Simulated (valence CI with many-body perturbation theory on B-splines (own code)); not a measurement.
## Energy levels of Rg XCVIII

Computed by valence CI with perturbative core correlation (CI+MBPT): four valence electrons over a frozen Dirac-Fock core [Ne], a basis of 11 s, 11 p, 10 d, 8 f, 5 g, 2 h functions for each j, with the one-electron correlation potential Σ1, the two-electron term Σ2, the three-electron term Σ3, Breit, model QED; selected CI, second order for the rest, scaled by the run's own slope (own B-spline code, finite nucleus).

The last digits are not significant, and no measured levels were compared; by estimate large intervals hold to a few tenths of a per cent, small ones and those within an open d or f shell to about a per cent. Among the levels kept, up to 900 cm⁻¹ of a level comes from second order outside the variational space, and about a tenth of that is noise between levels of different J, which matters for small intervals. The start configuration was taken from a lighter ion of the sequence.

Levels 1 to 45 of 182, with energies above the lowest level, (3s^2 3p1/2^2) J=0. "Leading %" is the weight of the configuration and term that name the level; weights of strongly mixed levels are sums over their largest components and can fall short. In the jj column 3d3/2^4 stands for four electrons in 3d with j = 3/2. Lifetimes count E1, E2, E3, M1 and M2 decay at the calculated energies, and are blank where another channel may lead or the interval is too uncertain; long ones can be off by a factor of two.

| No. | Configuration | Term | J | E (eV) | Leading % | Leading jj | Lifetime |
| --- | --- | --- | --- | --- | --- | --- | --- |
| 1 | 3s2 3p2 | 3P | 0 | 0.0 | 67 | 3s^2 3p1/2^2 (100 %) |  |
| 2 | 3s2 3p2 | 3P | 1 | 2832.1 | 100 | 3s^2 3p1/2 3p3/2 (100 %) | 8.40 ps |
| 3 | 3s2 3p2 | 1D | 2 | 2844.8 | 66 | 3s^2 3p1/2 3p3/2 (100 %) | 62.5 ps |
| 4 | 3s 3p3 | 3P° | 2 | 3160.6 | 48 | 3s 3p1/2^2 3p3/2 (96 %) | 12.4 ps |
| 5 | 3s 3p3 | 1P° | 1 | 3195.2 | 22 | 3s 3p1/2^2 3p3/2 (69 %) | 47.0 fs |
| 6 | 3s2 3p 3d | 3F° | 2 | 3200.7 | 73 | 3s^2 3p1/2 3d3/2 (97 %) | 30.2 ps |
| 7 | 3s2 3p 3d | 3D° | 1 | 3294.6 | 35 | 3s^2 3p1/2 3d3/2 (69 %) | 3.35 fs |
| 8 | 3s 3p2 3d | 3D | 1 | 3538.6 | 49 | 3s 3p1/2^2 3d3/2 (100 %) | 6.71 ps |
| 9 | 3s 3p2 3d | 3D | 2 | 3552.4 | 30 | 3s 3p1/2^2 3d3/2 (100 %) | 5.40 ps |
| 10 | 3s2 3p 3d | 3P° | 2 | 3758.6 | 48 | 3s^2 3p1/2 3d5/2 (100 %) | 299 fs |
| 11 | 3s2 3p 3d | 3F° | 3 | 3763.6 | 46 | 3s^2 3p1/2 3d5/2 (100 %) | 350 fs |
| 12 | 3s 3p2 3d | 3D | 3 | 4088.5 | 40 | 3s 3p1/2^2 3d5/2 (100 %) | 345 fs |
| 13 | 3s 3p2 3d | 3D | 2 | 4114.9 | 27 | 3s 3p1/2^2 3d5/2 (100 %) | 321 fs |
| 14 | 3s2 3p2 | 3P | 2 | 5694.9 | 66 | 3s^2 3p3/2^2 (99 %) | 2.06 ps |
| 15 | 3s2 3p2 | 1S | 0 | 5729.0 | 66 | 3s^2 3p3/2^2 (99 %) | 2.51 ps |
| 16 | 3s 3p3 | 3D° | 2 | 5971.7 | 50 | 3s 3p1/2 3p3/2^2 (94 %) | 36.6 fs |
| 17 | 3s 3p3 | 3D° | 3 | 6005.3 | 95 | 3s 3p1/2 3p3/2^2 (95 %) | 52.6 fs |
| 18 | 3s 3p3 | 3P° | 0 | 6016.9 | 77 | 3s 3p1/2 3p3/2^2 (77 %) | 37.3 fs |
| 19 | 3s 3p3 | 1D° | 2 | 6037.2 | 45 | 3s 3p1/2 3p3/2^2 (59 %) | 17.3 fs |
| 20 | 3s 3p3 | 3P° | 1 | 6043.3 | 22 | 3s 3p1/2 3p3/2^2 (66 %) | 26.3 fs |
| 21 | 3s 3p3 | 3P° | 1 | 6070.5 | 36 | 3s 3p1/2 3p3/2^2 (99 %) | 5.24 fs |
| 22 | 3s2 3p 3d | 3F° | 3 | 6100.9 | 49 | 3s^2 3p3/2 3d3/2 (95 %) | 7.84 fs |
| 23 | 3s2 3p 3d | 3P° | 0 | 6122.9 | 77 | 3s^2 3p3/2 3d3/2 (77 %) | 4.79 fs |
| 24 | 3s2 3p 3d | 3P° | 1 | 6123.3 | 36 | 3s^2 3p3/2 3d3/2 (66 %) | 3.64 fs |
| 25 | 3s 3p3 | 1D° | 2 | 6126.1 | 32 | 3s^2 3p3/2 3d3/2 (53 %) | 3.03 fs |
| 26 | 3s 3p2 3d | 5F | 2 | 6322.6 | 36 | 3s 3p1/2 3p3/2 3d3/2 (89 %) | 193 fs |
| 27 | 3s 3p2 3d | 5D | 0 | 6330.8 | 77 | 3s 3p1/2 3p3/2 3d3/2 (97 %) | 927 fs |
| 28 | 3s 3p2 3d | 5D | 1 | 6333.9 | 47 | 3s 3p1/2 3p3/2 3d3/2 (100 %) | 255 fs |
| 29 | 3s 3p2 3d | 5F | 3 | 6343.6 | 38 | 3s 3p1/2 3p3/2 3d3/2 (100 %) | 217 fs |
| 30 | 3s 3p2 3d | 3G | 4 | 6372.9 | 34 | 3s 3p1/2 3p3/2 3d3/2 (99 %) | 3.02 ps |
| 31 | 3p4 | 3P | 2 | 6376.6 | 32 | 3s 3p1/2 3p3/2 3d3/2 (49 %) | 25.4 fs |
| 32 | 3s 3p2 3d | 3F | 2 | 6393.5 | 48 | 3s 3p1/2 3p3/2 3d3/2 (83 %) | 16.4 fs |
| 33 | 3p4 | 1S | 0 | 6404.0 | 36 | 3p1/2^2 3p3/2^2 (54 %) | 22.5 fs |
| 34 | 3s 3p2 3d | 1F | 3 | 6411.8 | 28 | 3s 3p1/2 3p3/2 3d3/2 (100 %) | 6.66 fs |
| 35 | 3s 3p2 3d | 3D | 1 | 6421.9 | 27 | 3s 3p1/2 3p3/2 3d3/2 (100 %) | 6.13 fs |
| 36 | 3s 3p2 3d | 3F | 3 | 6424.6 | 26 | 3s 3p1/2 3p3/2 3d3/2 (100 %) | 6.68 fs |
| 37 | 3s 3p2 3d | 3D | 1 | 6426.9 | 35 | 3s 3p1/2 3p3/2 3d3/2 (100 %) | 6.48 fs |
| 38 | 3s 3p2 3d | 3D | 2 | 6436.7 | 16 | 3s 3p1/2 3p3/2 3d3/2 (82 %) | 4.40 fs |
| 39 | 3s2 3d2 | 3F | 2 | 6470.5 | 22 | 3s 3p1/2 3p3/2 3d3/2 (48 %) | 3.29 fs |
| 40 | 3s 3p2 3d | 3D | 1 | 6479.1 | 34 | 3s 3p1/2 3p3/2 3d3/2 (100 %) | 3.20 fs |
| 41 | 3s2 3d2 | 3P | 0 | 6485.7 | 24 | 3s^2 3d3/2^2 (38 %) | 4.02 fs |
| 42 | 3s2 3d2 | 3F | 2 | 6537.4 | 33 | 3s 3p1/2 3p3/2 3d3/2 (47 %) | 2.21 fs |
| 43 | 3s2 3d2 | 3P | 0 | 6580.2 | 34 | 3s^2 3d3/2^2 (55 %) | 2.02 fs |
| 44 | 3s2 3p 3d | 3F° | 4 | 6583.5 | 99 | 3s^2 3p3/2 3d5/2 (99 %) | 5.11 ps |
| 45 | 3s2 3p 3d | 1D° | 2 | 6602.2 | 45 | 3s^2 3p3/2 3d5/2 (99 %) | 390 fs |

The ionisation energy to 3s2 3p 2P°_1/2 of the next ion comes out as 18853 eV. All 182 levels together are meant to be complete up to 10019.9 eV.

Time and hardware: the calculation behind this took 2.9 min (wall time) on one thread of Intel Xeon Platinum 8259CL (Skylake/Cascade Lake). The host was shared with other jobs.
